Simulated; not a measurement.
Input (RI-MP2/def2-QZVPP):
A basis named .json is the Basis Set Exchange file of that set.

Input:
```yaml
crystal:
  periodic: [false, false, false]
  atoms:
    - {symbol: Sn, position_ang: [-0.00000000, -0.00000000, -0.28454779]}
    - {symbol: O, position_ang: [0.00000000, 0.00000000, 1.77842369]}
basis:
  gaussian:
    orbitals: def2-QZVPP.json
    fitting: {mean_field: def2-universal-jkfit, correlation: def2-QZVPP-RIFIT.json}
magnetization: {spin_polarized: true, initial_magnetization: 2}
correlation: {method: mp2, electrons: outside_noble_gas}
```

Output:

```
Functional definition: HF
integrals: 0.06 GiB planned
295 factors; integrals over basis functions are off by at most 1.2e0 eV
417 factors; integrals over basis functions are off by at most 7.7e-1 eV
mean field: 0.26 GiB planned
mean field evaluation 1: about -7836.0333 eV, gradient 3.1e1 eV
mean field evaluation 2: about -7834.0744 eV, gradient 4.1e1 eV
mean field evaluation 4: about -7841.4372 eV, gradient 1.8e0 eV
mean field evaluation 8: about -7841.5316 eV, gradient 6.9e-3 eV
mean field evaluation 16: about -7842.5126 eV, gradient 3.5e-1 eV
mean field evaluation 32: about -7836.1542 eV, gradient 2.5e1 eV
mean field evaluation 64: about -7839.8697 eV, gradient 1.6e0 eV
mean field evaluation 96: about -7842.4952 eV, gradient 1.0e0 eV
mean field evaluation 128: about -7841.1156 eV, gradient 4.1e0 eV
mean field -7842.51669110 eV, -288.2071725493 hartree, gradient 1.4e-6 eV, S^2 2.036454; 18 other end points of the search recorded, 0 dependent functions left out
10 core orbitals not correlated
reference -7842.51669110 eV, -288.2071725493 hartree; 6, 4 occupied and 123, 125 virtual orbitals, 417 factors
second order -7.31328723 eV of doubles, -0.00000000 eV of singles
Total energy: -7849.82997834 eV, -288.4759308981 hartree
```

This is an excited triplet: at this geometry the singlet lies 2.07 eV lower at CCSD(T)/CBS(def2-TZVPPD,def2-QZVPPD).
